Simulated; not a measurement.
Results of a calculation; reference values are marked as such.
Species: Ra40+. Configuration: [Kr] 4d10 4f2 (the NIST ground configuration).

Level of theory: Dirac Kohn-Sham, exchange-only PBE, spin-unpolarised, spherical densities, finite nucleus; open shells fill j = l - 1/2 first; Fermi nuclear charge, rms radius 5.7211 fm (a radial shooting solver on a logarithmic mesh with Libxc functionals).

Energy parts (eV):
part                   energy
total              -655451.76
kinetic             789208.08
electron-nucleus  -1595050.29
Hartree             160467.81
exchange            -10077.37

Orbitals (lengths in bohr, moments of r in powers of bohr; <r^-3> diverges for s and p1/2; r(90%) holds 90 % of the orbital's charge):
orbital,occ.,eigenvalue (eV),<r^-3>,<r^4>,<r^2>,r(90%)
1s1/2,2,-105563.4,-,2.478e-07,0.0002965,0.0269
2s1/2,2,-20739.06,-,0.00003437,0.004400,0.0954
2p1/2,2,-20043.67,-,0.00001988,0.003056,0.0829
2p3/2,4,-16969.01,30080,0.00003509,0.004227,0.0957
3s1/2,2,-6377.032,-,0.001197,0.02815,0.231
3p1/2,2,-6061.740,-,0.001020,0.02537,0.222
3p3/2,4,-5353.457,7428,0.001528,0.03134,0.246
3d3/2,4,-4845.175,1310,0.0009736,0.02364,0.220
3d5/2,6,-4698.174,1035,0.001094,0.02522,0.227
4s1/2,2,-2656.016,-,0.02014,0.1197,0.464
4p1/2,2,-2515.489,-,0.01998,0.1181,0.464
4p3/2,4,-2305.012,2266,0.02748,0.1392,0.502
4d3/2,4,-2080.872,389.5,0.02617,0.1330,0.499
4d5/2,6,-2038.530,303.0,0.02846,0.1390,0.509
4f5/2,2,-1763.678,79.81,0.02197,0.1174,0.481
4f7/2,0,-1751.369,75.66,0.02276,0.1197,0.485
5s1/2,0,-1431.390,-,0.1941,0.3805,0.811
5p1/2,0,-1366.356,-,0.2043,0.3887,0.822
5p3/2,0,-1284.824,899.3,0.2599,0.4394,0.872

The highest occupied level is 4f5/2 at -1763.7 eV. Summed over all electrons, <r^2> = 3.144 bohr^2, which gives a Langevin (diamagnetic) susceptibility term of -2.49 x 10^-6 cm^3/mol.

The calculation behind this took 0.11 s (wall time) on one thread (processor not recorded).
